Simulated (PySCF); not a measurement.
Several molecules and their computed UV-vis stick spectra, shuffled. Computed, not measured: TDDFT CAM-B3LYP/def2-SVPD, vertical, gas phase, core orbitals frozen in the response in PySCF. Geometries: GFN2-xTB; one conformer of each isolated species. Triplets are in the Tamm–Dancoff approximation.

A. `C#C[Si@@H](CC#N)[SiH2]N`
B. `S(C)(C)=O`
C. `CO/C(C)=C\C(=O)F`
D. `CN1C=CN(C)[PH]1=S`
E. `C=C(F)C(=O)OCC`

Lowest singlet levels (six at most, fewer where fewer were computed) with oscillator strengths:

1. 232 nm (f 0.000); 222 nm (f 0.453); 187 nm (f 0.012); 168 nm (f 0.001); 166 nm (f 0.000); 158 nm (f 0.002); T1 3.50 eV
2. 256 nm (f 0.041); 242 nm (f 0.044); 222 nm (f 0.064); 216 nm (f 0.014); 214 nm (f 0.038); 207 nm (f 0.006); T1 3.53 eV
3. 238 nm (f 0.000); 200 nm (f 0.306); 174 nm (f 0.142); 160 nm (f 0.030); 159 nm (f 0.000); 150 nm (f 0.039); T1 3.73 eV
4. 210 nm (f 0.006); 208 nm (f 0.001); 199 nm (f 0.008); 199 nm (f 0.015); 192 nm (f 0.016); 175 nm (f 0.005); T1 4.99 eV
5. 205 nm (f 0.013); 205 nm (f 0.060); 191 nm (f 0.020); 176 nm (f 0.093); 174 nm (f 0.000); 167 nm (f 0.041); T1 5.23 eV

Problem. Match each spectrum to its molecule.

Solution. 1 = C, 2 = D, 3 = E, 4 = A, 5 = B.
- A: S1 at 5.89 eV, HOMO→LUMO (49%), HOMO→LUMO+1 (30%); Löwdin shares by element: HOMO nitrogen 57% or more, silicon 15% or more, hydrogen 15% or more; LUMO silicon 37%, carbon 20% or more (atoms not listed hold the other 44%); HOMO -8.82 and LUMO 0.28 eV.
- B: S1 at 6.06 eV, HOMO→LUMO+2 (54%), HOMO→LUMO+3 (16%); Löwdin shares by element: HOMO oxygen 50%, sulfur 32%, carbon 15%; LUMO sulfur 34%, carbon 27%, hydrogen 10% or more (atoms not listed hold the other 29%); HOMO -8.16 and LUMO 1.10 eV; point group Cs, 1 of its 6 listed states under f = 0.0005.
- C: S1 at 5.33 eV, HOMO-1→LUMO (93%); Löwdin shares by element: HOMO carbon 51% or more, oxygen 29% (atoms not listed hold the other 20%); LUMO carbon 58% or more, oxygen 15% or more (atoms not listed hold the other 26%); HOMO -8.57 and LUMO -0.15 eV; point group Cs, 2 of its 6 listed states under f = 0.0005.
- D: S1 at 4.85 eV, HOMO→LUMO+1 (87%); Löwdin shares by element: HOMO carbon 39% or more, nitrogen 36% (atoms not listed hold the other 25%); LUMO carbon 33% or more, sulfur 12% (atoms not listed hold the other 55%); HOMO -6.81 and LUMO 1.16 eV; point group Cs.
- E: S1 at 5.20 eV, HOMO-1→LUMO (94%); Löwdin shares by element: HOMO carbon 66% or more, fluorine 15%, oxygen 8% or more; LUMO carbon 63% or more, oxygen 15% or more (atoms not listed hold the other 22%); HOMO -9.48 and LUMO -0.43 eV; point group Cs, 2 of its 6 listed states under f = 0.0005.
C and E have S1 within 0.14 eV of each other; their strongest listed levels stand at 5.58 eV (f 0.453) and 6.19 eV (f 0.306).

Run times: 5 timed runs behind this (TDDFT CAM-B3LYP/def2-SVPD; inputs of 10 to 17 atoms) took 11 s to 2.8 min of wall time each (median 1.7 min), on one thread of Arm Neoverse N1 (where recorded). Some hosts were shared with other jobs, which can slow a run.
